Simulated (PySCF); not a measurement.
The aim was a calculation of H₃AlCl₃N, charge -1, doublet, at the geometry of the source list (a state made from the parent by changing its charge; the spin is typed, not shown lowest) (in this run its highest filled SCF level lies above zero, so its values depend strongly on the basis, on diffuse functions most of all) with HF/6-31G (PySCF).

Here is a job for PySCF.
```python
from pyscf import gto, scf

mol = gto.M(
    atom='''
Al   -0.04960000    0.74120000    0.80280000
Cl    1.94840000    1.19290000    0.93450000
Cl   -0.86010000   -0.44240000    2.27100000
Cl   -1.27960000    2.10790000   -0.10970000
N     0.04790000   -0.71630000   -0.77580000
H    -0.64000000   -0.51370000   -1.49750000
H    -0.13590000   -1.65040000   -0.41690000
''',
    basis='6-31g',
    charge=-1,
    spin=1,
    verbose=4,
)

mf = scf.UHF(mol)
mf.kernel()
```

The log (banner, timings and long lists left out):

```
Traceback (most recent call last):
  File "input.py", line 3, in <module>
  File "site-packages/pyscf/gto/mole.py", line 119, in M
  File "site-packages/pyscf/gto/mole.py", line 2604, in build
  File "site-packages/pyscf/gto/mole.py", line 2392, in nelec
RuntimeError: Electron number 74 and spin 1 are not consistent
Note mol.spin = 2S = Nalpha - Nbeta, not 2S+1
```

Q: What went wrong, and how is it mended?

A: The line of atom 8 (H) was lost. The program stops before any SCF cycle: `RuntimeError: Electron number 74 and spin 1 are not consistent`. Mend: put the missing hydrogen line back.
```diff
     atom='''
-Al   -0.04960000    0.74120000    0.80280000
-Cl    1.94840000    1.19290000    0.93450000
-Cl   -0.86010000   -0.44240000    2.27100000
-Cl   -1.27960000    2.10790000   -0.10970000
-N     0.04790000   -0.71630000   -0.77580000
-H    -0.64000000   -0.51370000   -1.49750000
-H    -0.13590000   -1.65040000   -0.41690000
+Al   -0.049600    0.741200    0.802800
+Cl    1.948400    1.192900    0.934500
+Cl   -0.860100   -0.442400    2.271000
+Cl   -1.279600    2.107900   -0.109700
+N     0.047900   -0.716300   -0.775800
+H    -0.640000   -0.513700   -1.497500
+H    -0.135900   -1.650400   -0.416900
+H     0.968800   -0.719200   -1.208400
 ''',
```
The mended run converges to -1676.59835 Eh.
